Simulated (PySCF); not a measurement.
# Static response to an electric field

C3H4F3NO.
Cartesian coordinates in Å at the GFN2-xTB, normal-mode sample at 300 K level; atoms count from 1:
```
atom  x, y, z in Å
N1     2.191    0.860    0.528
C2     1.793   -0.168   -0.016
C3     0.357   -0.594   -0.331
O4    -0.430    0.354    0.394
C5    -1.701    0.384    0.056
F6    -2.361    1.449    0.488
F7    -2.364   -0.694    0.607
F8    -1.963    0.121   -1.241
H9     1.525    1.578    0.980
H10    2.563   -0.795   -0.536
H11    0.311   -0.511   -1.416
H12    0.169   -1.722   -0.215
```

Level: CAM-B3LYP/def2-SVPD (PySCF), static field, nuclei fixed, core orbitals frozen in the response. The polarisability tensor in these axes (au):

```
x   58.99  0.79  0.50
y    0.79 54.07  7.38
z    0.50  7.38 45.18
```

Task: What are the eigenvalues, a third of the trace, and Δα (Δα² = ½Σ(αi − αj)² over the three pairs)?

Result: Principal values 41.01, 57.61 and 59.62 au; mean 52.75 au = 7.82 Å³ = 8.70 × 10⁻⁴⁰ C²·m²/J; Δα = 17.69 au (34 % of the mean).

Task: What is the dipole moment, and where does it point?

Result: (0.51, -1.23, -1.27) D, 1.84 D in size, pointing from the negative to the positive side. Measured along this direction, the outermost atoms are F6 at the negative end and H10 at the positive end.

Task: Find the Langevin capture rate constant for H3O+ (19.018 u) meeting this molecule (127.024 u), k = 2.342 × 10⁻⁹ cm³/s × √(α in Å³ / reduced mass in u).

Result: The reduced mass is 16.54 u, so k = 1.61 × 10⁻⁹ cm³/s. The formula leaves out the permanent dipole, which adds to the capture rate.

Task: Orientational against electronic polarisability at 350 K (dilute gas, rigid molecules)?

Result: In Gaussian units μ²/3kT = 23.47 Å³ against 7.82 Å³, a ratio of 3.00; the Debye molar polarisation (4π/3)N_A(α + μ²/3kT) is 78.9 cm³/mol, leaving out the vibrational part.

Task: In TDDFT the mean static polarisability is Σ f/ω² over all singlet excitations (ω in hartree). How much of it do the 5 lowest give? Their energies (eV) and oscillator strengths: 5.11, 0.0032; 7.29, 0.0173; 7.34, 0.0611; 8.43, 0.0921; 8.52, 0.0425.

Result: They add up to 2.56 au, 4.9 % of the 52.75 au; the largest single term is 0.96 au, from the state at 8.43 eV. Terms in order: 0.09, 0.24, 0.84, 0.96, 0.43 au. Higher excitations give the rest. The strengths listed sum to 0.216.

Task: What depolarisation ratio follows for Rayleigh scattering of linearly polarised light, taking the static tensor?

Result: ρ = 3Δα²/(45ᾱ² + 4Δα²) = 938.5/(125196 + 1251.4) = 0.00742.

The geometry is no minimum: it is one classical normal-mode sample at 300 K about the GFN2-xTB minimum, 0.57 eV above it at that level.

The TDDFT CAM-B3LYP/def2-SVPD run behind this (12 atoms in its input) took 32 s of wall time on one thread of Arm Neoverse V2, with a peak memory of 0.92 GiB. The host was shared with other jobs, which can slow a run.
